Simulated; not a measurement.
Results of a calculation; reference values are marked as such.
The mean radii <r> (bohr) of the occupied orbitals of an atom or ion are listed with their occupations. Code: a radial shooting solver on a logarithmic mesh with Libxc functionals. Model: scalar-relativistic Kohn-Sham, r2SCAN, spin-unpolarised, spherical densities, finite nucleus; meta-GGA in the generalised Kohn-Sham scheme; Fermi nuclear charge, rms radius of each element as measured or else 0.836 A^(1/3) + 0.57 fm.

orbital  occ.       <r>
1s          2  0.009131
2s          2   0.03841
2p          6   0.03966
3s          2    0.1008
3p          6    0.1118
3d         10    0.1037
4s          2    0.2150
4p          6    0.2444
4d         10    0.2529
4f         14    0.2393
5s          2    0.4230
5p          6    0.4932
5d         10    0.5530
6s          2    0.8442
5f         14    0.6399
6p          6     1.053
6d         10     1.405
7s          2     1.967
7p          4     3.025

Name the element and its charge.

Answer. Z = 116, livermorium, charge 0: Lv in [Rn] 5f14 6d10 7s2 7p4. The 1s radius gives Z: for a bare nucleus <r> = (2 gamma + 1)/(2Z) with gamma = sqrt(1 - (Z/c)^2), 0.0089 bohr for Z = 116, and screening makes it slightly larger (0.009131 here). The occupations add up to 116, and the charge is Z minus that.

Cost: the run behind this took 0.17 s of wall time on one thread (processor not recorded).
